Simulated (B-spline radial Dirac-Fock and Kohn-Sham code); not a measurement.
# Electron momentum distribution of No⁷³⁺: Compton profiles

System: the No⁷³⁺ ion in the configuration [Ar] 3d10 4s1.

Level of theory: the impulse approximation on Dirac-Fock orbitals of the configuration average with a finite nucleus; a radial atomic solver. pz is in atomic units of momentum; subshell profiles are per electron, for a selection of subshells; open shells are spread over both j values by their weights.

```
  pz   J total  J 1s1/2   J 2p1/2   J 2p3/2   J 4s1/2
   0    0.7034  0.00624    0.0107    0.0134    0.0803
0.62    0.7018  0.00624    0.0107    0.0134    0.0791
0.89    0.7000  0.00624    0.0107    0.0134    0.0778
 1.3    0.6963  0.00624    0.0107    0.0134    0.0752
 1.9    0.6885  0.00624    0.0107    0.0134    0.0698
 2.7    0.6748  0.00623    0.0107    0.0134    0.0606
 3.8    0.6517  0.00622    0.0107    0.0134    0.0463
 5.5    0.6125  0.00620    0.0107    0.0134    0.0268
   8    0.5569  0.00616    0.0106    0.0134    0.0131
  12    0.4634  0.00606    0.0105    0.0131    0.0112
  17    0.3334  0.00589    0.0101    0.0122   0.00548
  24    0.1969  0.00557   0.00908    0.0101   0.00139
  34   0.09803  0.00500   0.00692   0.00661   0.00109
  50   0.03812  0.00398   0.00371   0.00264  0.000193
  71   0.01510  0.00276   0.00145  0.000714  4.10e-05
 100  0.006139  0.00158  0.000435  0.000136  3.57e-05
```

J(0) = 0.7034. The 3d5/2 subshell gives the largest part, 18 %.

Mean momentum ⟨p⟩ by subshell (a.u.): 1s1/2 138, 2s1/2 49.1, 2p1/2 63.0, 2p3/2 46.9, 3s1/2 24.4, 3p1/2 28.8, 3p3/2 24.2, 3d3/2 28.8, 3d5/2 27.5, 4s1/2 15.3.

Values without a named source are computed, but for edge energies of neutral atoms, which are taken from tables.
